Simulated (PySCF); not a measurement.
Al(H)2(Cl)(SH2) (AlClH4S), SMILES S.[AlH2][Cl] (of its parts, which are bonded in the computed structure), neutral, multiplicity 1.

The structure is a stationary point at B3LYP-D3(BJ)/def2-TZVP.

These are TDA-B3LYP/def2-SVPD run with PySCF 2.14.0 values and carry that method's errors.

Vertical excitations.  State labels are in the subgroup Cs.

| state | symmetry | energy (eV) | λ (nm) | f | main pairs |
|---|---|---|---|---|---|
| S1 | A" | 5.98 | 207 | 0.001 | HOMO→LUMO 99 % |
| S2 | A' | 6.05 | 205 | 0.015 | HOMO→LUMO+1 98 % |
| S3 | A" | 6.31 | 196 | 0.000 | HOMO−1→LUMO+1 93 % |
| S4 | A' | 6.50 | 191 | 0.061 | HOMO−1→LUMO 97 % |
| S5 | A" | 6.63 | 187 | 0.000 | HOMO→LUMO+2 97 % |
| S6 | A" | 6.98 | 178 | 0.024 | HOMO→LUMO+3 84 % |
| S7 | A" | 7.11 | 174 | 0.003 | HOMO−2→LUMO 92 % |
| S8 | A' | 7.15 | 173 | 0.001 | HOMO−2→LUMO+1 96 % |
| S9 | A" | 7.24 | 171 | 0.000 | HOMO−3→LUMO+1 87 % |
| S10 | A' | 7.27 | 171 | 0.043 | HOMO−3→LUMO 57 %, HOMO−1→LUMO+2 33 % |
| T1 | A" | 5.85 | 212 | 0 | HOMO→LUMO 85 % |
| T2 | A' | 5.93 | 209 | 0 | HOMO→LUMO+1 98 % |
| T3 | A" | 6.04 | 205 | 0 | HOMO−1→LUMO+1 81 %, HOMO−4→LUMO+1 15 % |
| T4 | A' | 6.20 | 200 | 0 | HOMO−1→LUMO 90 % |
Triplets are in the Tamm–Dancoff approximation.
